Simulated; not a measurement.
Results of a calculation; reference values are marked as such.
Mean orbital radii <r> (bohr) of neutral seaborgium, [Rn] 5f14 6d4 7s2, at several levels of relativity; Dirac values are averaged over j with weights 2j + 1. Spin-unpolarised spherical Kohn-Sham, PBE, point nucleus unless stated (finite: rms radius 5.9666 fm), a radial shooting solver on a logarithmic mesh with Libxc functionals. A level marked "c x" has the speed of light scaled by that factor and shares open shells by 2j + 1; other Dirac levels either fill j = l - 1/2 first or share by 2j + 1.

| shell | non-rel. | scalar-rel., finite nucleus | Dirac, 2j+1 shares, finite nucleus | Dirac, c x 1.5 | change of magnitude, last against first (%) |
|---|---|---|---|---|---|
| 4s | 0.3042 | 0.2530 | 0.2528 | 0.2835 | -6.80 |
| 4p | 0.3015 | 0.2796 | 0.2761 | 0.2909 | -3.51 |
| 4d | 0.2934 | 0.2886 | 0.2888 | 0.2911 | -0.78 |
| 4f | 0.2727 | 0.2762 | 0.2768 | 0.2741 | +0.53 |
| 5s | 0.6044 | 0.5059 | 0.5067 | 0.5647 | -6.58 |
| 5p | 0.6220 | 0.5794 | 0.5739 | 0.6017 | -3.26 |
| 5d | 0.6666 | 0.6616 | 0.6632 | 0.6642 | -0.36 |
| 6s | 1.333 | 1.081 | 1.084 | 1.232 | -7.57 |
| 5f | 0.8158 | 0.8625 | 0.8669 | 0.8347 | +2.32 |
| 6p | 1.477 | 1.371 | 1.359 | 1.427 | -3.36 |
| 6d | 2.158 | 2.365 | 2.378 | 2.236 | +3.60 |
| 7s | 3.829 | 2.998 | 3.002 | 3.502 | -8.53 |

Timing: 4 timed runs behind this took 0.2 to 0.31 s of wall time each, on one thread (processor not recorded).
